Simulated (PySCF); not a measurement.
PySCF was given this input:
```python
from pyscf import gto, scf, cc

mol = gto.Mole()
mol.atom = '''
    C    -1.66991976   -0.45344009    0.10958763
    C    -0.19263087   -0.17234528    0.22840979
    F     0.30323893   -0.69291341    1.37360198
    Cl    0.13502435    1.58251993    0.26043246
    Cl    0.71905367   -0.90244794   -1.12204078
    H    -1.83096200   -1.52963970    0.11249642
    H    -2.05417419   -0.03031755   -0.81329588
    H    -2.18803673   -0.01033371    0.95773868
'''
mol.basis = 'cc-pvdz'
mol.verbose = 4
mol.max_memory = 1800
mol.build()

mf = scf.RHF(mol)
mf.kernel()

mycc = cc.CCSD(mf, frozen=13)
mycc.kernel()
print('E(CCSD) = %.10f' % mycc.e_tot)
```

Task: What does this run give for the SCF-reference Mulliken (on the basis functions themselves) charges in atom order, SCF-reference HOMO energy, SCF-reference HOMO-LUMO gap?

Result: 
The SCF-reference Mulliken (on the basis functions themselves) charges in atom order is C1 0.05, C2 0.13, F3 -0.26, Cl4 -0.06, Cl5 -0.06, H6 0.07, H7 0.07, H8 0.07, the SCF-reference HOMO energy is -12.21 eV and the SCF-reference HOMO-LUMO gap is 16.48 eV.
